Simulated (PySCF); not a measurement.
Isomers of C5H6ClNO2, mass 147.009 u with the commonest isotopes. Method used: wB97X-D/def2-SVPD in PySCF (dipole) on a GFN2-xTB geometry, gas phase. One conformer each, none proved a minimum here; rigid rotors.

Question: Order these by out-of-plane moment Σ m c² = (Ia + Ib − Ic)/2, largest first.
A. `[NH2:1][C:2](=[O:3])[C@H:4]1[CH:5]=[C:6]([Cl:7])[CH2:8][O:9]1` with H–N1–C2–O3 3° and 176°, N1–C2–C4–C5 -120°
B. `CC1=COC=C(Cl)NO1`
C. `[CH2:1]=[C:2]([Cl:3])[O:4]/[CH:5]=[CH:6]/[NH:7][CH:8]=[O:9]` with C1–C2–O4–C5 -176°, C2–O4–C5–C6 -178°, C5–C6–N7–C8 -179°, C6–N7–C8–O9 0°

Answer: A (40.43 u·Å²), B (5.96 u·Å²), C (0.41 u·Å²).

Question: Order these by rotational constant A, largest first.
A. `[NH2:1][C:2](=[O:3])[C@H:4]1[CH:5]=[C:6]([Cl:7])[CH2:8][O:9]1` with H–N1–C2–O3 3° and 176°, N1–C2–C4–C5 -120°
B. `Cc1cocc(Cl)[nH]o1`
C. `[CH2:1]=[C:2]([Cl:3])[O:4]/[CH:5]=[CH:6]/[NH:7][CH:8]=[O:9]` with C1–C2–O4–C5 -176°, C2–O4–C5–C6 -178°, C5–C6–N7–C8 -179°, C6–N7–C8–O9 0°

Answer: C (4200 MHz), B (3152 MHz), A (3019 MHz).

Question: Order these by dipole moment, smallest first.
A. `[NH2:1][C:2](=[O:3])[C@H:4]1[CH:5]=[C:6]([Cl:7])[CH2:8][O:9]1` with H–N1–C2–O3 3° and 176°, N1–C2–C4–C5 -120°
B. `[CH2:1]=[C:2]([Cl:3])[O:4]/[CH:5]=[CH:6]/[NH:7][CH:8]=[O:9]` with C1–C2–O4–C5 -176°, C2–O4–C5–C6 -178°, C5–C6–N7–C8 -179°, C6–N7–C8–O9 0°
C. `Cc1cocc(Cl)[nH]o1`

Answer: C (1.27 D), A (3.08 D), B (3.42 D).

```json
{"SMILES": "Cc1cocc(Cl)[nH]o1", "point group": "C1", "Ia (u·Å²)": "160.31", "Ib (u·Å²)": "570.23", "Ic (u·Å²)": "718.62", "κ": "-0.85", "μa (D)": "1.20", "μb (D)": "0.41", "μc (D)": "0.00"}
{"SMILES": "C=C(Cl)O/C=C/NC=O", "point group": "near Cs", "Ia (u·Å²)": "120.34", "Ib (u·Å²)": "1032.98", "Ic (u·Å²)": "1152.49", "κ": "-0.97", "μa (D)": "1.61", "μb (D)": "3.00", "μc (D)": "0.38"}
{"SMILES": "NC(=O)[C@H]1C=C(Cl)CO1", "point group": "C1", "Ia (u·Å²)": "167.41", "Ib (u·Å²)": "633.32", "Ic (u·Å²)": "719.87", "κ": "-0.92", "μa (D)": "0.60", "μb (D)": "2.93", "μc (D)": "0.75"}
```

Cost: 3 timed runs behind this (TDDFT wB97X-D/def2-SVPD; inputs of 15 atoms) took 2.7 to 3.1 min of wall time each, on one thread of Intel Xeon at 2.5 GHz. The hosts were shared, so the times are rough.
